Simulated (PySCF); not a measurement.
C2H5BN2, SMILES B1(N)CN=C1. Heavy atoms are numbered as in [NH2:1][B:2]1[CH:3]=[N:4][CH2:5]1. Hydrogens are named by the atom that carries them.

The structure is a stationary point at PBE0-D3(BJ)/def2-SVP. The structure was generated by enumeration, and PubChem lists no compound with its InChIKey, so it may never have been made. One conformer was computed; it need not be the lowest.

Computed with PBE/def2-TZVP (PySCF).

ESP charges are fitted to the potential on shells at 1.4 to 2.0 van der Waals radii. Atomic charges (e), one atom of each kind:

| atom | Löwdin | ESP fit | Mulliken | meta-Löwdin | IAO |
|---|---|---|---|---|---|
| N1 (NH2) | 0.09 | -0.99 | -0.38 | -0.41 | -0.52 |
| B2 | -0.67 | 0.29 | ___ | 0.09 | 0.19 |
| C3 (CH) | -0.14 | 0.15 | ___ | -0.09 | -0.12 |
| N4 | 0.17 | -0.45 | ___ | -0.20 | -0.23 |
| C5 (CH2) | -0.21 | 0.07 | -0.20 | -0.24 | -0.32 |
| H on N1 | 0.18 | 0.41 | 0.23 | 0.25 | 0.28 |
| H on C3 | 0.12 | 0.04 | 0.10 | 0.11 | 0.14 |
| H on C5 | 0.13 | 0.03 | ___ | 0.12 | 0.15 |

Q: What belongs in the gaps? (The exact figures need the calculation; the answer reports its results.)

A: 
- B2, Mulliken: 0.02
- C3 (CH), Mulliken: -0.07
- N4, Mulliken: -0.15
- H on C5, Mulliken: 0.10

Computed Mayer and Wiberg (Löwdin basis) orders of the bonds:
```tsv
bond	Mayer	Wiberg
N1–B2	1.47	1.91
B2–C3	1.03	1.18
C3–N4	1.81	2.13
B2–C5	0.99	1.15
N4–C5	0.95	1.21
```
